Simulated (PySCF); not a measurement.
Record of a relaxation.

Compound: 2-ethyl-1-pentene, C7H14.
Atom-mapped SMILES: `[CH2:1]=[C:2]([CH2:3][CH3:4])[CH2:5][CH2:6][CH3:7]` (hydrogens: H8, H9 on C1; H10, H11 on C3; H12, H13, H14 on C4; H15, H16 on C5; H17, H18 on C6; H19, H20, H21 on C7)

Computed by this run: PySCF 2.14.0, PBE0-D3(BJ)/def2-SVP geometry optimisation, gas phase; density fitting, grid level 2; the optimiser is geomeTRIC in internal coordinates, started from a GFN2-xTB structure. 8 of its 9 geometries are shown. The frame can shift and turn from step to step; on so coarse a grid that alone can change the energy by a few meV, and forces under 0.02 eV/Å are noise.

Step 0: E = -7473.1897 eV, largest atomic force 0.807 eV/Å
```
atom  x, y, z in Å  |  force x, y, z in eV/Å
C1     -0.879    2.179   -0.190   -0.063   0.370  -0.015
C2     -0.665    0.873   -0.134    0.099  -0.728   0.041
C3     -1.659   -0.108   -0.693   -0.038   0.050   0.597
C4     -2.328   -0.947    0.397    0.237   0.277  -0.514
C5      0.582    0.311    0.491   -0.066   0.049  -0.744
C6      1.519   -0.330   -0.538    0.231   0.020   0.773
C7      2.818   -0.795    0.110   -0.516   0.129  -0.411
H8     -1.765    2.593   -0.642   -0.531   0.179  -0.312
H9     -0.179    2.890    0.214    0.447   0.370   0.289
H10    -2.430    0.440   -1.240   -0.163   0.140  -0.243
H11    -1.159   -0.774   -1.400    0.112  -0.192  -0.309
H12    -1.607   -1.591    0.895    0.244  -0.296   0.275
H13    -2.788   -0.301    1.140   -0.200   0.209   0.332
H14    -3.099   -1.578   -0.039   -0.320  -0.304  -0.102
H15     1.120    1.113    1.001    0.139   0.209   0.233
H16     0.315   -0.439    1.240   -0.040  -0.231   0.329
H17     1.739    0.399   -1.321   -0.005   0.186  -0.299
H18     1.027   -1.185   -1.006   -0.176  -0.232  -0.254
H19     3.343    0.046    0.558    0.274   0.314   0.219
H20     2.615   -1.526    0.890   -0.010  -0.311   0.348
H21     3.471   -1.253   -0.629    0.346  -0.209  -0.232
```

Step 1: E = -7473.2536 eV, largest atomic force 0.151 eV/Å
```
atom  x, y, z in Å  |  force x, y, z in eV/Å
C1     -0.790    2.128   -0.147   -0.009   0.059  -0.002
C2     -0.572    0.809   -0.088    0.001   0.015  -0.010
C3     -1.573   -0.172   -0.641    0.013  -0.028  -0.124
C4     -2.220   -1.053    0.421   -0.043  -0.025   0.078
C5      0.681    0.252    0.532    0.032  -0.038   0.134
C6      1.619   -0.437   -0.458   -0.066   0.017  -0.135
C7      2.903   -0.925    0.186    0.075  -0.010   0.063
H8     -1.692    2.539   -0.612    0.018  -0.015   0.019
H9     -0.073    2.844    0.268   -0.013  -0.021  -0.018
H10    -2.355    0.384   -1.184    0.024  -0.015   0.019
H11    -1.079   -0.818   -1.392   -0.030   0.042   0.029
H12    -1.485   -1.698    0.930   -0.016   0.021  -0.016
H13    -2.711   -0.436    1.192    0.009  -0.035  -0.016
H14    -2.984   -1.712   -0.021    0.026   0.013   0.004
H15     1.227    1.068    1.036   -0.023  -0.025  -0.020
H16     0.414   -0.472    1.326    0.013   0.051  -0.029
H17     1.852    0.273   -1.273   -0.006  -0.046   0.029
H18     1.101   -1.287   -0.936    0.021   0.043   0.016
H19     3.458   -0.091    0.649   -0.009  -0.036  -0.013
H20     2.700   -1.663    0.980    0.005   0.023  -0.022
H21     3.572   -1.401   -0.548   -0.022   0.008   0.015
```

Step 2: E = -7473.2548 eV, largest atomic force 0.026 eV/Å
```
atom  x, y, z in Å  |  force x, y, z in eV/Å
C1     -0.792    2.135   -0.146   -0.010  -0.006  -0.006
C2     -0.573    0.816   -0.088    0.005   0.005   0.004
C3     -1.571   -0.169   -0.642    0.001   0.001  -0.011
C4     -2.210   -1.060    0.419   -0.002  -0.002   0.006
C5      0.681    0.261    0.534    0.009  -0.014   0.020
C6      1.613   -0.437   -0.457   -0.012   0.003  -0.010
C7      2.898   -0.930    0.188    0.009  -0.003   0.009
H8     -1.697    2.543   -0.607    0.001   0.001  -0.002
H9     -0.075    2.852    0.264    0.000  -0.004   0.002
H10    -2.355    0.385   -1.181   -0.003   0.004   0.009
H11    -1.075   -0.806   -1.396   -0.006   0.007  -0.001
H12    -1.469   -1.701    0.921    0.003   0.002  -0.002
H13    -2.705   -0.454    1.194    0.000  -0.001  -0.005
H14    -2.967   -1.722   -0.027    0.005  -0.003  -0.004
H15     1.229    1.077    1.032    0.000   0.004  -0.012
H16     0.414   -0.457    1.332    0.001   0.010   0.001
H17     1.848    0.264   -1.276    0.003  -0.001   0.006
H18     1.089   -1.286   -0.928    0.005   0.001   0.003
H19     3.460   -0.100    0.645   -0.002  -0.001  -0.005
H20     2.690   -1.662    0.986   -0.004   0.002  -0.002
H21     3.559   -1.417   -0.544   -0.002  -0.004  -0.001
```

Step 3: E = -7473.2554 eV, largest atomic force 0.047 eV/Å
```
atom  x, y, z in Å  |  force x, y, z in eV/Å
C1     -0.798    2.143   -0.146    0.020  -0.011   0.010
C2     -0.573    0.824   -0.086   -0.016  -0.004  -0.006
C3     -1.570   -0.161   -0.643    0.008  -0.005   0.033
C4     -2.195   -1.069    0.413    0.018   0.004  -0.028
C5      0.683    0.271    0.536   -0.020   0.006  -0.035
C6      1.607   -0.441   -0.454    0.010  -0.009   0.045
C7      2.891   -0.938    0.192   -0.021   0.002  -0.017
H8     -1.704    2.548   -0.606   -0.008  -0.001  -0.003
H9     -0.083    2.861    0.264    0.008   0.011   0.004
H10    -2.361    0.393   -1.171   -0.011   0.009   0.006
H11    -1.076   -0.788   -1.407    0.005  -0.011  -0.022
H12    -1.445   -1.708    0.903    0.008  -0.006   0.006
H13    -2.691   -0.477    1.198   -0.006   0.012   0.004
H14    -2.948   -1.734   -0.036   -0.005  -0.008  -0.003
H15     1.235    1.090    1.023    0.011   0.015  -0.006
H16     0.417   -0.438    1.341   -0.004  -0.009   0.019
H17     1.843    0.250   -1.281    0.005   0.019  -0.007
H18     1.076   -1.291   -0.914   -0.007  -0.015  -0.007
H19     3.463   -0.108    0.637    0.005   0.013   0.002
H20     2.679   -1.658    0.998   -0.004  -0.006   0.009
H21     3.544   -1.438   -0.538    0.005  -0.006  -0.005
```

Step 5: E = -7473.2607 eV, largest atomic force 0.208 eV/Å
```
atom  x, y, z in Å  |  force x, y, z in eV/Å
C1     -0.830    2.205   -0.133    0.042  -0.039   0.021
C2     -0.583    0.890   -0.085   -0.012  -0.038  -0.002
C3     -1.564   -0.105   -0.652    0.015  -0.006   0.143
C4     -2.054   -1.146    0.354    0.060   0.033  -0.118
C5      0.685    0.351    0.532   -0.083   0.048  -0.178
C6      1.540   -0.483   -0.422    0.088  -0.045   0.183
C7      2.820   -0.989    0.230   -0.107   0.017  -0.090
H8     -1.750    2.596   -0.576   -0.020   0.015  -0.011
H9     -0.119    2.932    0.269    0.011   0.031   0.010
H10    -2.421    0.443   -1.070   -0.034   0.008  -0.009
H11    -1.096   -0.630   -1.502    0.038  -0.021  -0.067
H12    -1.226   -1.763    0.733    0.013  -0.023   0.026
H13    -2.540   -0.670    1.218   -0.018   0.029   0.032
H14    -2.779   -1.827   -0.115   -0.035  -0.013   0.012
H15     1.278    1.194    0.918    0.041   0.022   0.020
H16     0.431   -0.270    1.408   -0.021  -0.040   0.065
H17     1.781    0.118   -1.314    0.005   0.050  -0.047
H18     0.957   -1.344   -0.784   -0.035  -0.041  -0.031
H19     3.457   -0.157    0.566    0.022   0.037   0.015
H20     2.595   -1.609    1.111    0.005  -0.019   0.034
H21     3.411   -1.603   -0.466    0.024  -0.006  -0.008
```

Step 6: E = -7473.2623 eV, largest atomic force 0.104 eV/Å
```
atom  x, y, z in Å  |  force x, y, z in eV/Å
C1     -0.831    2.210   -0.131    0.025  -0.016   0.013
C2     -0.585    0.895   -0.086   -0.006  -0.011  -0.001
C3     -1.564   -0.101   -0.654    0.004  -0.007   0.064
C4     -2.039   -1.152    0.346    0.033   0.014  -0.061
C5      0.682    0.356    0.529   -0.042   0.026  -0.084
C6      1.532   -0.491   -0.417    0.045  -0.026   0.090
C7      2.814   -0.991    0.234   -0.055   0.011  -0.045
H8     -1.750    2.605   -0.572   -0.011  -0.002  -0.003
H9     -0.118    2.935    0.273    0.006   0.017   0.002
H10    -2.429    0.446   -1.059   -0.015   0.001  -0.006
H11    -1.100   -0.614   -1.514    0.017  -0.007  -0.029
H12    -1.206   -1.769    0.716    0.003  -0.011   0.012
H13    -2.520   -0.684    1.218   -0.006   0.013   0.017
H14    -2.767   -1.833   -0.119   -0.019  -0.002   0.008
H15     1.282    1.199    0.905    0.021   0.005   0.014
H16     0.427   -0.256    1.414   -0.009  -0.016   0.029
H17     1.771    0.102   -1.315   -0.002   0.020  -0.024
H18     0.945   -1.355   -0.771   -0.014  -0.016  -0.015
H19     3.452   -0.155    0.558    0.010   0.016   0.008
H20     2.593   -1.602    1.124    0.005  -0.009   0.016
H21     3.403   -1.612   -0.458    0.013  -0.001  -0.004
```

Step 7: E = -7473.2626 eV, largest atomic force 0.033 eV/Å
```
atom  x, y, z in Å  |  force x, y, z in eV/Å
C1     -0.824    2.202   -0.130   -0.018   0.004  -0.009
C2     -0.583    0.887   -0.087    0.010   0.013   0.005
C3     -1.566   -0.105   -0.654    0.001  -0.009  -0.024
C4     -2.054   -1.145    0.349   -0.005  -0.011   0.017
C5      0.680    0.345    0.529    0.009  -0.006   0.025
C6      1.538   -0.493   -0.418   -0.016   0.004  -0.029
C7      2.823   -0.983    0.230    0.019  -0.001   0.014
H8     -1.745    2.595   -0.572    0.009   0.015   0.004
H9     -0.113    2.929    0.273   -0.006  -0.010  -0.002
H10    -2.427    0.445   -1.066    0.008  -0.004  -0.001
H11    -1.100   -0.624   -1.512   -0.005   0.006   0.013
H12    -1.231   -1.771    0.727   -0.003   0.002  -0.007
H13    -2.530   -0.662    1.217    0.006  -0.006  -0.003
H14    -2.793   -1.819   -0.110    0.002   0.006   0.001
H15     1.280    1.185    0.914   -0.007  -0.007   0.001
H16     0.422   -0.273    1.410    0.001   0.009  -0.012
H17     1.773    0.109   -1.312   -0.006  -0.013   0.004
H18     0.958   -1.359   -0.781    0.006   0.007   0.008
H19     3.449   -0.139    0.563   -0.004  -0.008  -0.001
H20     2.612   -1.603    1.117    0.001   0.003  -0.007
H21     3.423   -1.589   -0.465   -0.003   0.004   0.002
```

Step 8: E = -7473.2630 eV, largest atomic force 0.023 eV/Å
```
atom  x, y, z in Å  |  force x, y, z in eV/Å
C1     -0.828    2.210   -0.128   -0.001   0.006   0.000
C2     -0.585    0.895   -0.087   -0.002   0.009  -0.001
C3     -1.565   -0.100   -0.655   -0.004   0.003  -0.015
C4     -2.035   -1.154    0.341   -0.006  -0.004   0.014
C5      0.679    0.353    0.528    0.010  -0.004   0.017
C6      1.528   -0.500   -0.413   -0.008   0.007  -0.020
C7      2.814   -0.987    0.235    0.013   0.000   0.008
H8     -1.748    2.609   -0.567    0.001  -0.008  -0.001
H9     -0.114    2.934    0.275   -0.001  -0.002   0.000
H10    -2.434    0.448   -1.054    0.003  -0.004  -0.003
H11    -1.103   -0.606   -1.523    0.001   0.004   0.009
H12    -1.204   -1.779    0.704   -0.002   0.000  -0.006
H13    -2.507   -0.686    1.219    0.005  -0.004  -0.001
H14    -2.774   -1.829   -0.119    0.000   0.005   0.000
H15     1.284    1.196    0.901   -0.002  -0.005   0.002
H16     0.423   -0.252    1.418   -0.002   0.004  -0.008
H17     1.761    0.090   -1.316   -0.004  -0.009   0.002
H18     0.942   -1.368   -0.762    0.004   0.003   0.007
H19     3.447   -0.142    0.552   -0.003  -0.004   0.000
H20     2.605   -1.594    1.130   -0.001   0.001  -0.005
H21     3.407   -1.606   -0.456   -0.002   0.003   0.000
```

Task: Summarise the path.

Result: The energy falls by 7.07 kJ/mol from step 0 to step 8; nine tenths of that is first reached at step 4. It falls at every step. The largest force goes from 0.807 to 0.023 eV/Å. Among the bonds C1–H9 changes most (a near tie, within 0.001 Å, with another), from 1.077 to 1.094 Å; the atoms move by 0.236 Å rms after alignment.

The cost below is that of the whole optimisation. On one thread, Intel Xeon Platinum 8488C (x86_64), shared host with 96 logical CPUs at a one-minute load of 32, this took 2.0 min wall and 0.78 GiB of memory at its peak.
